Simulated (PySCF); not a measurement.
The PySCF input:
```python
from pyscf import gto, scf, mp

mol = gto.Mole()
mol.atom = '''
    C     0.87874214   -0.57746196    0.01178248
    C     2.36128716   -0.21090347    0.01892378
    C     0.05260727    0.70987802    0.08469850
    H     0.66331677   -1.19415500    0.89661526
    H     0.68416168   -1.22068093   -0.87379508
    H     2.99566787   -1.10167485    0.03968092
    Cl   -1.73162036    0.11908892    0.00897987
    H     2.61173789    0.36877995   -0.87023935
    H     2.58650261    0.40082008    0.89158272
    H     0.14033970    1.19332350   -0.92893097
'''
mol.basis = '6-31g**'
mol.charge = -1
mol.verbose = 4
mol.build()

mf = scf.RHF(mol)
mf.kernel()

pt = mp.MP2(mf, frozen=8)
pt.kernel()
print('E(MP2) = %.10f' % pt.e_tot)
```

### Question
What does this run give for the number of basis functions, SCF-reference Mulliken (on the basis functions themselves) charges in atom order, nuclear repulsion energy, MP2 correlation energy?

### Answer

```json
{
  "number_of_basis_functions": "90",
  "SCF-reference Mulliken (on the basis functions themselves) charges in atom order": "C1 -0.15, C2 -0.31, C3 -0.39, H4 0.06, H5 0.02, H6 0.04, Cl7 -0.43, H8 0.07, H9 0.09, H10 -0.01",
  "nuclear_repulsion_energy": "147.0528 Eh",
  "MP2 correlation energy": "-0.5581 Eh"
}
```
